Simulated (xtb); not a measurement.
C8H9, charge +1, singlet, at a GFN2-xTB geometry (a state made from the parent by changing its charge). Base run: xtb 6.7.1 with GFN2-xTB.

xtb was given this input:
```
$ xtb mol.xyz --gfn 2 --chrg 1 --json

# file mol.xyz
17

C     -2.84464279     0.04649701     0.04060644
C     -1.48483725     0.02225562     0.02242319
C     -0.76721335    -1.12416684    -0.46941049
C      0.59476820    -1.13705917    -0.48473511
C      1.33864793    -0.02942992    -0.01831570
C      2.80491693    -0.04042694    -0.03932069
C      0.64740215     1.10710817     0.46627047
C     -0.71265377     1.14338300     0.49109166
H     -3.42911114    -0.79014362    -0.31122033
H     -3.38924429     0.90372228     0.40659655
H     -1.33265729    -1.97290228    -0.82446482
H      1.12585374    -2.00167110    -0.85463579
H      3.21163936    -1.01549099    -0.29212431
H      3.20888197     0.29839456     0.91641367
H      3.16210023     0.68717761    -0.77495889
H      1.22144110     1.95096191     0.82007961
H     -1.23723184     2.01098602     0.86265594
```

Each row names what was changed in the base input (with any setting that the change needs).

```json
[
 {"change": "base", "ΔE vs base (kJ/mol)": "0.00", "HOMO-LUMO gap (eV)": "2.04", "G_solv (kcal/mol)": "-", "SCF cycles": "11"},
 {"change": "file = coord", "ΔE vs base (kJ/mol)": "0.00", "HOMO-LUMO gap (eV)": "2.04", "G_solv (kcal/mol)": "-", "SCF cycles": "11"},
 {"change": "acc = 0.0001", "ΔE vs base (kJ/mol)": "0.00", "HOMO-LUMO gap (eV)": "2.04", "G_solv (kcal/mol)": "-", "SCF cycles": "20"},
 {"change": "etemp = 10000", "ΔE vs base (kJ/mol)": "-177.0", "HOMO-LUMO gap (eV)": "2.41", "G_solv (kcal/mol)": "-", "SCF cycles": "11"},
 {"change": "gbsa = toluene", "ΔE vs base (kJ/mol)": "-189.2", "HOMO-LUMO gap (eV)": "2.04", "G_solv (kcal/mol)": "-45.27", "SCF cycles": "11"},
 {"change": "alpb = hexane", "ΔE vs base (kJ/mol)": "-126.2", "HOMO-LUMO gap (eV)": "2.04", "G_solv (kcal/mol)": "-30.18", "SCF cycles": "11"},
 {"change": "etemp = 5000", "ΔE vs base (kJ/mol)": "-25.09", "HOMO-LUMO gap (eV)": "2.17", "G_solv (kcal/mol)": "-", "SCF cycles": "12"}
]
```

ALPB and GBSA are two models with their own fitted parameters for each solvent, which aren't always the measured dielectric constant.
